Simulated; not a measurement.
A set of 12 reactions (ligand exchange), with CCSD(T)/CBS values in kJ/mol:

```csv
reaction,ΔE
`[CH3][GeH2][SiH2]Cl` + `S[SiH2]Cl` → `Cl[SiH2]S[SiH2]Cl` + `[CH3][GeH3]`,-52.5
`[CH3][GeH]([OH])[F]` + H₂Se → `[CH3][GeH]([OH])[SeH]` + H–F,7.6
`[OH][Ge]([F])([Cl])[Cl]` + H–F → `[F][Ge]([F])([Cl])[Cl]` + H₂O,-15.3
`F[SiH](F)[SiH3]` + `OC=S` → `F[SiH]([SiH3])OC=S` + H–F,49.8
`[SH][GeH2][C]1=NC1` + HCl → `[SH][GeH2][Cl]` + `C1=NC1`,-65.9
`B/C=N/C` + `BNCC=C` → `BN(B)CC=C` + `C=NC`,-93.8
`[CH3][GeH2][SiH2]Cl` + HBr → `Cl[SiH2]Br` + `[CH3][GeH3]`,-78.8
`O[SiH](O)F` + `[OH][GeH3]` → `O[SiH](F)[O][GeH3]` + H₂O,-23.7
`C[SiH](C)[AlH][Cl]` + CH₃SH → `C[S][AlH][Cl]` + `C[SiH2]C`,-114.7
`[AlH2][SiH2][SiH2][SiH3]` + `[NH2][AlH][OH]` → `[NH2][AlH][O][SiH2][SiH3]` + `[AlH2][SiH3]`,-74.5
`[OH][In]([Cl])[O][SiH3]` + H₂S → `[OH][In]([SH])[Cl]` + `O[SiH3]`,-51.7
`N[SiH](O)Cl` + H₂S → `N[SiH](O)S` + HCl,47.2
```

Calculated with an electronic-structure code (gas phase, PBE0-D4/def2-TZVP geometries, no zero-point term in ΔE). CCSD(T)/CBS adds triple-zeta CCSD(T) − MP2 to the extrapolated MP2 energy (def2 sets, frozen cores). This one scheme is used for every species. Functionals use def2-TZVPP. B3LYP here is the variant with VWN-RPA as its local correlation; programs differ in this. Elements past krypton have def2 core potentials. For Br, Ge, In, Se outer-core shells are correlated without core-valence functions, which leaves a few kJ/mol of doubt a bond. Scalar relativity is left out up to krypton. One conformer a species, not always the lowest. Close contacts that the SMILES don't draw, and that count in the energies: H···Al 2.01 Å in `[AlH2][SiH2][SiH2][SiH3]`.

Problem. Give the mean, mean absolute and largest difference (level minus CCSD(T)/CBS, kJ/mol) for: r2SCAN-D4, B3LYP-D4, ωB97M-V, B2PLYP, PBE, PBE0, B3LYP, HF/def2-TZVPP, SCS-MP2/def2-TZVPP, CCSD/def2-TZVPP, HF/def2-QZVPP, MP2/def2-QZVPP, HF/CBS(def2), MP2/CBS(def2). (Estimate.)

Solution. Computed: 
```tsv
level	mean	mean absolute	largest
r2SCAN-D4	1.5	5.0	9.6
B3LYP-D4	0.2	4.1	-7.4
ωB97M-V	-0.2	3.9	9.3
B2PLYP	0.4	5.8	-13.4
PBE	5.8	10.5	24.2
PBE0	3.1	7.8	15.9
B3LYP	2.0	9.1	16.3
HF/def2-TZVPP	-4.3	14.3	-56.0
SCS-MP2/def2-TZVPP	-1.5	3.8	-16.7
CCSD/def2-TZVPP	0.8	3.0	-11.0
HF/def2-QZVPP	-4.4	14.7	-58.3
MP2/def2-QZVPP	-3.0	3.8	-8.5
HF/CBS(def2)	-4.5	14.8	-58.6
MP2/CBS(def2)	-3.5	4.2	-9.5
```

The largest T1 diagnostic in the set is 0.018, for `OC=S` (customary mark 0.02).

CCSD(T)/CBS is a level of theory with its own doubt, and the functionals carry their triple-zeta basis error, so these figures describe this set and don't rank the functionals.

Wall-clock times of runs on species here (2 to 15 atoms): PBE0-D4/def2-TZVPP single point (41 runs), 0.15 to 8 s each on 2 to 4 threads; r2SCAN-D4/def2-TZVPP single point (41 runs), 0.45 to 9.5 s each on 2 to 4 threads; CCSD(T)/def2-QZVPP single point (13 runs), 0.75 to 38 s each on 2 to 4 threads, plus one NVIDIA H100 GPU for 4 of the runs; wB97M-V/def2-TZVPP single point (41 runs), 0.55 to 22 s each on 2 to 4 threads; PBE0-D4/def2-TZVP relaxation (41 runs), 0.6 s to 4.7 min each on 2 to 4 threads, plus one NVIDIA H100 GPU for one of the runs; PBE0-D4/def2-TZVP vibrational analysis (34 runs), 0.8 s to 4.5 min each on 2 to 4 threads. They ran on various AMD EPYC, Arm Neoverse and Intel Xeon processors (where recorded). Some hosts and some GPUs were shared with other jobs. The program was a development build.
